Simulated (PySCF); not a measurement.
These compounds are isomers of formula C7H10O.

A. SMILES C(=C)(C)C1=CCOC1
B. `O=C(CC#C)C(C)C`
C. 3-methyl-2-cyclohexen-1-one (CC1=CC(=O)CCC1)
D. `CO[C@@H]1C=C[C@H]2C[C@H]21`
E. SMILES C=CC(C)(C=C)C=O

Spectrum 1. ¹³C{¹H} NMR (computed): δ 146.7 (CH), 138.0 (CH), 92.0 (CH), 58.0 (CH3), 27.5 (CH), 25.7 (CH), 24.0 (CH2).

Spectrum 2. ¹³C{¹H} NMR (computed): δ 202.2 (CH), 150.7 (CH), 126.9 (CH2), 60.1 (C), 24.3 (CH3).

Spectrum 3. ¹³C{¹H} NMR (computed): δ 200.6 (C), 168.8 (C), 133.6 (CH), 41.3 (CH2), 34.8 (CH2), 28.0 (CH2), 27.8 (CH3).

Spectrum 4. ¹³C{¹H} NMR (computed): δ 214.4 (C), 83.1 (C), 79.0 (CH), 40.9 (CH), 36.1 (CH2), 21.8 (CH3).

Spectrum 5. ¹³C{¹H} NMR (computed): δ 147.2 (C), 144.0 (C), 131.5 (CH), 120.1 (CH2), 83.2 (CH2), 81.0 (CH2), 24.0 (CH3).

How the numbers were obtained: GIAO PBE0/pcSseg-1 shieldings, GFN2-xTB structure, in PySCF (non-relativistic Hamiltonian, one averaged value for each set of equivalent atoms, a single conformation, gas phase).

δ = σ(ref) − σ, references computed at the same level: ¹³C (σ = 186.93 ppm) against TMS. Shifts are as computed. Against solution values, carbons near 30 ppm lie about +3 ppm off and those near 130 ppm about +5 ppm. Of 1211 compounds with measured shifts, 218 miss one by over three times the rms of a fit or turn the order of signals round; such compounds aren't used in these exercises.

Problem. Which spectrum belongs to which compound?

Solution. 1–D, 2–E, 3–C, 4–B, 5–A.

- Spectrum 1 (D): 7 ¹³C signals; δC 146.7 is an alkene CH; δC 138.0 is an alkene CH.
- Spectrum 2 (E): 5 ¹³C signals; δC 202.2 is an aldehyde carbonyl carbon; δC 150.7 is an alkene CH.
- Spectrum 3 (C): 7 ¹³C signals; δC 200.6 is a ketone carbonyl carbon; δC 168.8 is a β carbon of a C=C–C=O unit.
- Spectrum 4 (B): 6 ¹³C signals; δC 214.4 is a ketone carbonyl carbon; δC 83.1 is an alkyne carbon.
- Spectrum 5 (A): 7 ¹³C signals; δC 147.2 is a fully substituted alkene carbon; δC 144.0 is a fully substituted alkene carbon.

Run times: 5 timed runs behind this (PBE0/pcSseg-1 NMR shielding; inputs of 18 atoms) took 25 to 90 s of wall time each (median 30 s), on one thread of Arm Neoverse V2 (where recorded). Some hosts were shared with other jobs.
